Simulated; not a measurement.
Cost and result for the atomization energy of C3H7NSe (`C/N=C\[Se]C`) (12 atoms, 11 bonds).

```xyz
12

C    -0.234   -2.263   -0.697
N     0.905   -1.408   -0.494
C     0.730   -0.238   -0.080
Se   -0.944    0.598    0.347
C    -0.197    2.354    0.710
H     0.024   -3.063   -1.391
H    -0.527   -2.725    0.253
H    -1.104   -1.719   -1.091
H     1.587    0.418    0.086
H    -1.016    2.975    1.069
H     0.564    2.284    1.485
H     0.214    2.787   -0.199
```

Total charge 0; spin multiplicity 1. Correlated methods include outer-core shells of Se, which these sets cover unevenly. Scalar relativity is left out up to krypton. The geometry is a stationary point of PBE0-D4/def2-TZVP. It is one conformer, not always the lowest. Program: an electronic-structure code. All runs use 4 threads of an AMD EPYC 9R45 on a shared host. Times are those of one run each, without the atoms' runs, and a repeat can differ threefold. Electronic energies, without spin–orbit coupling; frozen cores. CCSD(T)/CBS adds CCSD(T) − MP2 in def2-TZVPP to the MP2 limit, and its time is that of the two runs behind it. T1 = 0.012. With those shells the extrapolation isn't a true limit. B3LYP takes the VWN-RPA correlation (the form of Gaussian; ORCA's B3LYP/G).

CCSD(T)/CBS is a level of theory with its own doubt, some kJ/mol a heavy atom from the limit and from the frozen cores, so smaller differences don't rank the functionals.

```csv
level,functions,wall time,atomization (kJ/mol),difference from CCSD(T)/CBS,per bond
PBE-D4/def2-TZVPP (with forces),270,1.2 s,4622.2,141.2,12.8
PBE0-D4/def2-TZVPP,270,1.4 s,4517.1,36.1,3.3
r2SCAN-D4/def2-TZVPP (with forces),270,1.9 s,4496.2,15.2,1.4
B3LYP-D4/def2-TZVPP (with forces),270,2.3 s,4500.1,19.1,1.7
B2PLYP/def2-TZVPP,270,2.8 s,4442.2,-38.8,-3.5
ωB97X-V/def2-TZVPP,270,3.4 s,4489.4,8.4,0.8
ωB97M-V/def2-TZVPP (with forces),270,4.8 s,4485.0,4.0,0.4
MP2/def2-QZVPP,527,13 s,4494.5,13.5,1.2
CCSD(T)/def2-TZVPP,270,100 s,4363.2,-117.8,-10.7
CCSD(T)/CBS(def2),–,110 s,4481.0,0.0,0.0
```

In def2-TZVPP, CCSD(T) changes the Hartree–Fock value by +1214.2 kJ/mol (the triples alone add +80.3 kJ/mol) and MP2 changes it by +1276.3 kJ/mol; breaking electron pairs costs correlation energy, which Hartree–Fock lacks. From PBE to PBE0 (25 % exact exchange), in def2-TZVPP and without D4, the atomization energy moves by −101.1 kJ/mol: exact exchange takes away binding that semilocal exchange gives to molecules. The D4 term adds +40.2 kJ/mol with B3LYP and +20.9 kJ/mol with PBE0; it sums over pairs of atoms, weighted by their polarisabilities, and B3LYP, whose exchange is more repulsive, gets the larger term.

For some Ge, Se and Sn compounds the MP2-based and the directly extrapolated limit differ by 10 to 25 kJ/mol.
